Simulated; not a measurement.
Consider the redistribution: `[OH][Y]([Cl])[Cl]` + `C[B-]1(F)OC(C(F)(F)F)=CC(C(F)(F)F)=[O+]1` → `[F][Y]([Cl])[Cl]` + `C[B-]1(O)OC(C(F)(F)F)=CC(C(F)(F)F)=[O+]1`.

Gas-phase electronic energies from the program, PBE0-D4/def2-TZVP geometries. CBS: MP2 limit from def2 TZ/QZ plus the TZ coupled-cluster correction, frozen cores. Functionals use def2-TZVPP. HSE06 is defined as in plane-wave codes. Elements past krypton have def2 core potentials. For Y outer-core shells are correlated without core-valence functions, which leaves a few kJ/mol of doubt a bond. Each species was taken in one conformer, which may not be the lowest.

Problem. Is it downhill or uphill in electronic energy at CCSD(T)/CBS, and by how much? (Best estimate.)

Solution. The calculation gave: Nearly level: ΔE = -0.3 kJ/mol.

Problem. What do these levels give: r2SCAN-D4, ωB97X-V, revPBE, r2SCAN, HSE06, CAM-B3LYP, CCSD/def2-SVP, HF/def2-TZVPP, CCSD/def2-TZVPP, CCSD(T)/def2-TZVPP, HF/def2-QZVPP, MP2/def2-QZVPP? (Estimate.)

Solution. The calculation gave: r2SCAN-D4 -1.5, ωB97X-V -0.9, revPBE -4.8, r2SCAN -0.7, HSE06 -0.1, CAM-B3LYP 3.7, CCSD/def2-SVP 2.4, HF/def2-TZVPP 11.2, CCSD/def2-TZVPP 7.0, CCSD(T)/def2-TZVPP 5.0, HF/def2-QZVPP 8.0, MP2/def2-QZVPP -0.3 kJ/mol.

Largest T1 diagnostic among the species: 0.015.

Leaving LDA and LC-ωPBE aside and taking each functional with its dispersion term where it has one, the values, not all of them listed here, spread over 14.5 kJ/mol, from revPBE-D4 to BHLYP-D4. LDA lies +3.8 kJ/mol from PBE without D4. From BLYP to BHLYP (50 % exact exchange), in def2-TZVPP and without D4, ΔE moves by +6.9 kJ/mol. The D4 term adds −3.6 kJ/mol with B3LYP and −2.1 kJ/mol with PBE0; it sums over pairs of atoms, weighted by their polarisabilities, and B3LYP, whose exchange is more repulsive, gets the larger term.

B3LYP here is the variant with VWN-RPA as its local correlation; programs differ in this.

Wall times of runs on species here (4 to 21 atoms): revPBE-D4/def2-TZVPP single point (4 runs), 0.95 to 3.7 s each on 4 to 11 threads, plus one NVIDIA H100 GPU for 2 of the runs; CCSD(T)/def2-TZVPP single point (4 runs), 11 s to 1.9 min each on 4 to 11 threads, plus one NVIDIA H100 GPU for 2 of the runs. They ran on AMD EPYC 7R13 or Arm Neoverse V2 (where recorded). Some hosts were shared with other jobs. The program was a development build.
